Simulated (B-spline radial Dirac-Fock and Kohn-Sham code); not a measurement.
Core and valence levels of Bk

System: the free berkelium atom, configuration 1s2 2s2 2p6 3s2 3p6 3d10 4s2 4p6 4d10 4f14 5s2 5p6 5d10 5f7 6s2 6p6 6d2 7s2 (not the ground configuration); nuclear rms radius 5.8153 fm (A = 247).

Level of theory: Dirac-Fock ΔSCF + Breit + QED; an atomic code on a B-spline grid. Correlation and solid-state effects are left out. Energies are counted from the vacuum level.

All terms are in eV, carry their sign (relaxation lowers the binding energy) and add up to the binding energy; ⟨r⟩ is the mean radius of the orbital in the initial state.

| subshell | −ε (Koopmans) | relaxation | Breit | self-energy | vacuum polarisation | binding energy | ⟨r⟩ (bohr) |
| --- | --- | --- | --- | --- | --- | --- | --- |
| K (1s) | 132564.9 | -112.18 | -578.38 | -424.87 | 115.01 | 131564.5 | 0.013 |
| L1 (2s) | 25477.2 | -68.11 | -73.81 | -72.10 | 19.00 | 25282.2 | 0.052 |
| L2 (2p1/2) | 24588.4 | -74.36 | -122.31 | -8.29 | 2.71 | 24386.1 | 0.042 |
| L3 (2p3/2) | 19587.0 | -67.14 | -62.39 | -6.70 | -0.55 | 19450.2 | 0.053 |
| M1 (3s) | 6637.8 | -39.93 | -14.92 | -16.95 | 4.49 | 6570.5 | 0.136 |
| M2 (3p1/2) | 6232.5 | -41.69 | -25.10 | -2.39 | 0.71 | 6164.0 | 0.127 |
| M3 (3p3/2) | 5053.2 | -37.70 | -11.93 | -1.81 | -0.17 | 5001.6 | 0.147 |
| M4 (3d3/2) | 4423.2 | -41.64 | -10.83 | 1.04 | -0.20 | 4371.6 | 0.126 |
| M5 (3d5/2) | 4193.2 | -40.37 | -7.16 | 0.46 | -0.18 | 4146.0 | 0.132 |
| N1 (4s) | 1798.7 | -20.25 | -3.51 | -4.59 | 1.22 | 1771.6 | 0.293 |
| N2 (4p1/2) | 1611.7 | -20.50 | -6.04 | -0.55 | 0.18 | 1584.8 | 0.291 |
| N3 (4p3/2) | 1292.2 | -18.40 | -2.43 | -0.40 | -0.06 | 1270.9 | 0.328 |
| N4 (4d3/2) | 996.3 | -18.80 | -1.87 | 0.33 | -0.07 | 975.9 | 0.322 |
| N5 (4d5/2) | 938.4 | -18.20 | -0.97 | 0.18 | -0.06 | 919.3 | 0.333 |
| N6 (4f5/2) | 548.2 | -19.29 | -0.09 | 0.30 | -0.05 | 529.0 | 0.318 |
| N7 (4f7/2) | 532.6 | -18.96 | 0.31 | 0.24 | -0.05 | 514.1 | 0.324 |
| O1 (5s) | 432.5 | -9.61 | -0.79 | -1.17 | 0.31 | 421.2 | 0.605 |
| O2 (5p1/2) | 354.5 | -9.32 | -1.35 | -0.10 | 0.04 | 343.8 | 0.626 |
| O3 (5p3/2) | 274.6 | -8.17 | -0.43 | -0.06 | -0.02 | 265.9 | 0.702 |
| O4 (5d3/2) | 157.2 | -7.36 | -0.23 | 0.10 | -0.02 | 149.7 | 0.774 |
| O5 (5d5/2) | 144.9 | -7.03 | -0.04 | 0.07 | -0.02 | 137.9 | 0.800 |
| O6,7 (5f) | 19.44 | -4.65 | 0.13 | 0.06 | -0.01 | 14.97 | 1.136 |
| P1 (6s) | 73.22 | -3.22 | -0.14 | -0.23 | 0.06 | 69.68 | 1.325 |
| P2 (6p1/2) | 47.24 | -2.90 | -0.22 | 0.00 | 0.00 | 44.13 | 1.459 |
| P3 (6p3/2) | 32.67 | -2.21 | -0.04 | 0.01 | -0.01 | 30.41 | 1.700 |
| P4,5 (6d) | 5.98 | -0.81 | 0.01 | 0.02 | -0.01 | 5.20 | 2.868 |
| Q1 (7s) | 6.46 | -0.32 | -0.01 | -0.02 | 0.01 | 6.12 | 3.845 |

For the deepest level, K (1s), the Breit terms make up -0.440 % of the binding energy, QED -0.236 % and orbital relaxation -0.085 %.

Values without a named source are computed, but for edge energies of neutral atoms, which are taken from tables.
